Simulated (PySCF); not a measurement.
Isomers of C2H6O2. Gas-phase values, no solvent. One relaxed conformer stands for each flexible species; it need not be the lowest. Strings in code marks are SMILES.

The numbers are results of PBE0-D3(BJ)/def2-TZVP (PySCF), not measurements. 

| species | HOMO–LUMO gap (eV) | HOMO (eV) |
|---|---|---|
| `C(C)(O)O` (O–C–O–H torsion 74°, O–C–O–H torsion -74°) | 8.90 | -8.35 |
| `C(CO)O` | 8.48 | -7.72 |
| `OCOC` (C–O–C–O torsion 68°, O–C–O–H torsion 64°) | 9.15 | -7.90 |
